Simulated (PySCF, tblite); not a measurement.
Isomers of C5H3FO, one GFN2-xTB conformer each. Single-point energies are computed at PBE0/pcSseg-1 (PySCF, gas phase, no added dispersion term), electronic only.

```json
{"SMILES": "C=Cc1c(F)c1=O", "GFN2-xTB relative energy (kJ/mol)": "1.7"}
{"SMILES": "C#CCC(F)=C=O", "GFN2-xTB relative energy (kJ/mol)": "0.0"}
```

Conformers: `[CH2:1]=[CH:2][c:3]1[c:4]([F:5])[c:6]1=[O:7]` with C1–C2–C3–C4 180°; `[CH:1]#[C:2][CH2:3][C:4]([F:5])=[C:6]=[O:7]` with C2–C3–C4–F5 80°.

What does PBE0/pcSseg-1 give for the same structures?

```json
{"SMILES": "C=Cc1c(F)c1=O", "PBE0/pcSseg-1 E (Eh)": "-366.84663", "PBE0/pcSseg-1 (kJ/mol)": "0.0", "GFN2-xTB (kJ/mol)": "1.7", "point group": "Cs"}
{"SMILES": "C#CCC(F)=C=O", "PBE0/pcSseg-1 E (Eh)": "-366.81916", "PBE0/pcSseg-1 (kJ/mol)": "72.1", "GFN2-xTB (kJ/mol)": "0.0", "point group": "C1"}
```

GFN2-xTB puts C#CCC(F)=C=O lowest instead. As drawn, the lower has a three-membered ring, which the higher lacks.

Which frontier levels, dipoles and rotational constants go with these structures?

```
       SMILES  HOMO (eV, PBE0/pcSseg-1)  LUMO (eV)  dipole (D)     A, B, C (MHz)
C=Cc1c(F)c1=O                     -7.43      -2.05        4.09  3850, 2072, 1347
 C#CCC(F)=C=O                     -6.90      -2.16        1.54  4334, 1729, 1424
```

What happens when harmonic zero-point energies from GFN2-xTB frequencies are added?

```json
{"SMILES": "C=Cc1c(F)c1=O", "ZPE (kJ/mol)": "163.7", "electronic (kJ/mol)": "0.0", "with ZPE (kJ/mol)": "0.0"}
{"SMILES": "C#CCC(F)=C=O", "ZPE (kJ/mol)": "160.7", "electronic (kJ/mol)": "72.1", "with ZPE (kJ/mol)": "69.1"}
```

The zero-point energies span 3.0 kJ/mol. The order is unchanged.

Wall times with 10 atoms in the input: PBE0/pcSseg-1 NMR shielding in PySCF (2 runs), 17 to 25 s each. They ran on one thread of Arm Neoverse N1. The times give a sense of scale. The hosts were shared, so the times are rough.
